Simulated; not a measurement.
`CNC(C)F` and `CC(F)[SiH2]F` differ in one atom or group.

PBE0-D4/def2-TZVP geometries, multiplicity 1. Each molecule was computed in one conformer, which needn't be the lowest.

```csv
property,`CNC(C)F`
size of the dipole moment (PBE/def2-TZVPP) / D,1.28
LUMO energy (B3LYP/def2-TZVPP) / eV,1.00
HOMO–LUMO gap (PBE/def2-TZVPP) / eV,6.20
LUMO energy (PBE0/def2-TZVPP) / eV,1.36
HOMO–LUMO gap (PBE0/def2-TZVPP) / eV,8.49
LUMO energy (ωB97M-V/def2-TZVPP) / eV,2.76
```

Problem. What does the change do to each property? (Best estimate.)

Solution. The calculation gave: 
| property | `CC(F)[SiH2]F` | shift |
| --- | --- | --- |
| size of the dipole moment (PBE/def2-TZVPP) / D | 2.08 | 0.80 |
| LUMO energy (B3LYP/def2-TZVPP) / eV | -0.17 | -1.17 |
| HOMO–LUMO gap (PBE/def2-TZVPP) / eV | 6.18 | -0.02 |
| LUMO energy (PBE0/def2-TZVPP) / eV | 0.08 | -1.28 |
| HOMO–LUMO gap (PBE0/def2-TZVPP) / eV | 8.55 | 0.06 |
| LUMO energy (ωB97M-V/def2-TZVPP) / eV | 1.77 | -0.99 |

With PBE0 the HOMO falls by 1.34 eV and the LUMO falls by 1.28 eV, so the gap widens by about 0.06 eV. PBE moves the HOMO by -1.33 eV and ωB97M-V by -1.23 eV. Dipoles are sizes alone; their direction can turn.

B3LYP here is the variant with VWN-RPA as its local correlation; programs differ in this.

Positive LUMOs are unbound, so they and the gaps depend on the basis.

Wall times of runs on species here (11 to 13 atoms): PBE0-D4/def2-TZVPP single point (2 runs), 2.3 to 2.8 s each; wB97M-V/def2-TZVPP single point (2 runs), 9 to 12 s each; PBE0-D4/def2-TZVP relaxation (2 runs), 19 to 21 s each. They ran on 4 threads of Arm Neoverse V1 or Arm Neoverse V2. The hosts were shared, and the program was a development build.
